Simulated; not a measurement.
The cluster Cr2C2, relaxed as a singlet with RKS PBE-D4/def2-SVP, starting from the GFN1-xTB geometry. Force threshold 0.02 eV/Å.

The restricted singlet is unstable towards broken spin symmetry in Hartree–Fock (as tested in another run); at PBE-D4/def2-SVP this wasn't settled. An occupied level of the charge 0 singlet lies above an empty one (by up to 0.32 eV), so this SCF solution is probably not the lowest. No other spin state of charge 0 was run. Another isomer (triplet) lies 2.25 eV lower at PBE0-D4/def2-TZVP; other spin states weren't run for this one.

Start:

```xyz
4

Cr   -1.191   -0.343   -0.023
Cr    1.190    0.348    0.026
C     0.136   -0.550    1.167
C    -0.134    0.545   -1.170
```

```json
{"step": "1", "energy (eV)": "-58886.4306", "largest force component (eV/Å)": "2.396", "SCF passes": "131"}
{"step": "2", "energy (eV)": "-58886.5932", "largest force component (eV/Å)": "1.293", "SCF passes": "83"}
{"step": "3", "energy (eV)": "-58886.6461", "largest force component (eV/Å)": "0.172", "SCF passes": "82"}
{"step": "4", "energy (eV)": "-58886.6470", "largest force component (eV/Å)": "0.002", "SCF passes": "84"}
```

Force components are those of the run's own axes.

End:

```csv
atom,x (Å),y (Å),z (Å)
Cr1,-1.1815,-0.3410,-0.0235
Cr2,1.1805,0.3445,0.0253
C3,0.1273,-0.5166,1.0974
C4,-0.1262,0.5130,-1.0992
```

By distances, no bond broke or formed. The bond that changes most is Cr2–C4, from 1.80 to 1.73 Å (atoms count from 1).

No frequencies were taken in this run, so the end may be a saddle point.

Run time 4.8 s (4 threads of AMD EPYC 9R45 on a shared host).
